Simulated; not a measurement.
Exchange energies: the exact (Fock) value of the Kohn-Sham orbitals and density-functional approximations, as 100 (|E| - |E exact|)/|E exact|, negative where the magnitude is too small. Species: B4+ 1s1; O4+ [He] 2s2. Method: non-relativistic Kohn-Sham, PBE, spin-polarised, spherical densities, point nucleus; computed with a radial shooting solver on a logarithmic mesh with Libxc functionals. Every spin shell is full or empty, so the densities are truly spherical. Functionals are evaluated on that one density, not self-consistently.

| functional | B4+ | O4+ |
|---|---|---|
| exact (hartree) | -1.55628 | -5.94578 |
| LDA | -14.19 | -12.69 |
| B88 | -0.80 | -0.13 |
| PBE | -2.01 | -0.93 |
| PW86 | -0.26 | +0.75 |
| AM05 | -10.98 | -10.02 |
| SOGGA | -6.49 | -5.35 |
| B86b | -1.06 | -0.07 |
| revTPSS | +0.04 | +0.31 |

Timing: of two timed runs behind this, the shorter took 0.09 s of wall time and the longer 0.13 s, on one thread (processor not recorded).
